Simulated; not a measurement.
Reactions of `[CH3][Al]([F])[O][GeH3]`.

Calculated with an electronic-structure code (gas phase, PBE0-D4/def2-TZVP geometries, no zero-point term in ΔE). CCSD(T)/CBS is the MP2 limit (def2-TZVPP, def2-QZVPP) plus CCSD(T) − MP2 in def2-TZVPP, frozen cores. This one scheme is used for every species. DFT in def2-TZVPP. B3LYP here is the variant with VWN-RPA as its local correlation; programs differ in this. For Ge outer-core shells are correlated without core-valence functions, which leaves a few kJ/mol of doubt a bond. Scalar relativity is left out up to krypton. Each species was taken in one conformer, which may not be the lowest.

```tsv
reaction	B3LYP-D4 (kcal/mol)	CCSD(T)/CBS(def2) (kcal/mol)
`[CH3][Al]([F])[O][GeH3]` + H–F → `[CH3][Al]([F])[F]` + `[OH][GeH3]`	-7.5	-6.9
`[CH3][Al]([F])[O][GeH3]` + H₂O → `[CH3][Al]([OH])[F]` + `[OH][GeH3]`	3.7	4.4
`[CH3][Al]([F])[O][GeH3]` + `F[SiH2]F` → `F[SiH](F)[GeH3]` + `[CH3][Al]([OH])[F]`	6.7	7.1
`[CH3][Al]([F])[O][GeH3]` + `C#C[SiH3]` → `[SiH3]C#[C][GeH3]` + `[CH3][Al]([OH])[F]`	4.6	3.6
`[CH3][Al]([F])[O][GeH3]` + `CC#CO` → `CC#C[O][GeH3]` + `[CH3][Al]([OH])[F]`	-0.9	-0.6
`[CH3][Al]([F])[O][GeH3]` + `CC(=O)O` → `CC(=O)[O][GeH3]` + `[CH3][Al]([OH])[F]`	0.6	0.2
`[CH3][Al]([F])[O][GeH3]` + `BO` → `B[O][GeH3]` + `[CH3][Al]([OH])[F]`	3.0	2.9
```

Largest T1 diagnostic: 0.015, for `CC(=O)O`.

Wall-clock times of runs on species here (2 to 11 atoms): PBE0-D4/def2-TZVPP single point (16 runs), 0.15 to 4.3 s each; PBE0-D4/def2-TZVP vibrational analysis (14 runs), 0.8 s to 3.2 min each. They ran on 2 to 4 threads of various AMD EPYC, Arm Neoverse and Intel Xeon processors (where recorded). Some hosts were shared with other jobs. The program was a development build.
